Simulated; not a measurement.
Q: Lv, configuration [Rn] 5f14 6d9.5 7s2 7p4 7d0.5 (fractional occupations, a model configuration). Method: scalar-relativistic Kohn-Sham, r2SCAN, spin-unpolarised, spherical densities, finite nucleus; meta-GGA in the generalised Kohn-Sham scheme; Fermi nuclear charge, rms radius 6.12 fm (estimated from 0.836 A^(1/3) + 0.57 fm); computed with a radial shooting solver on a logarithmic mesh with Libxc functionals. Some entries of the table are withheld. Estimate them.

orbital,occ.,eigenvalue (eV),<r> (bohr)
1s,2,-212209.8,(1)
2s,2,-44061.56,0.03841
2p,6,-32182.89,(2)
3s,2,-11947.51,0.1008
3p,6,-8789.579,0.1118
3d,10,-7012.993,0.1037
4s,2,-3497.768,0.2150
4p,6,-2476.489,0.2444
4d,10,-1799.115,0.2529
4f,14,-1190.465,0.2393
5s,2,-952.3435,0.4230
5p,6,-611.7687,0.4932
5d,10,-360.8744,0.5530
6s,2,-198.6344,0.8437
5f,14,-132.9891,0.6397
6p,6,-101.4382,1.051
6d,9.5,-31.7029,1.392
7s,2,-25.9547,1.937
7p,4,-8.1421,2.852
7d,0.5,-0.3882,14.80

A: 
(1) 1s <r> (bohr): 0.009131
(2) 2p <r> (bohr): 0.03966

The calculation behind this needed 0.19 s of wall time on one thread (processor not recorded).
